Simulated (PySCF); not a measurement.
pentafluoroethane (C$_{2}$HF$_{5}$), singlet, geometry from GFN2-xTB; CCSD/STO-3G run with PySCF.

This input is right and runs as meant.

The PySCF input:
```python
from pyscf import gto, scf, cc

mol = gto.Mole()
mol.atom = '''
F 
C  1 1.340924
F  2 1.340924 1 108.005661
C  2 1.549371 1 109.719764 3 -119.564499
F  4 1.325331 2 112.828018 1 59.254784
F  4 1.334315 5 108.145251 2 -121.969905
F  4 1.334315 5 108.145251 6 -116.060190
H  2 1.101666 1 109.446012 3 119.077605
'''
mol.basis = 'sto-3g'
mol.verbose = 4
mol.build()

mf = scf.RHF(mol)
mf.kernel()

mycc = cc.CCSD(mf)
mycc.kernel()
print('E(CCSD) = %.10f' % mycc.e_tot)
mf.analyze()
```

It converges to -565.79301 Eh.

Edit:
```diff
 F  4 1.334315 5 108.145251 2 -121.969905
-F  4 1.334315 5 108.145251 6 -116.060190
+F  8 1.334315 5 108.145251 6 -116.060190
 H  2 1.101666 1 109.446012 3 119.077605
```

Task: Predict the outcome of the edited job.

Result: Row 7 of the Z-matrix refers to an atom that comes later. The program stops before any SCF cycle: `IndexError: list index out of range`.

Edit:
```diff
 '''
-mol.basis = 'sto-3g'
+mol.basis = 'sto-33g'
 mol.build()
```

Task: Predict the outcome of the edited job.

Result: The basis name is misspelt as sto-33g. The program stops before any SCF cycle: `pyscf.lib.exceptions.BasisNotFoundError: sto-33g`.

Edit:
```diff
 mf = scf.RHF(mol)
+mf.max_cycle = 2
 mf.kernel()
```

Task: What happens when this is run?

Result: The correlated step ran on an unconverged SCF. The run doesn't converge: `SCF not converged.`.

Edit:
```diff
 mf = scf.RHF(mol)
+mf.max_cycle = 3
 mf.kernel()
```

Task: What happens when this is run?

Result: max_cycle is too small for the SCF. The run doesn't converge: `SCF not converged.`.
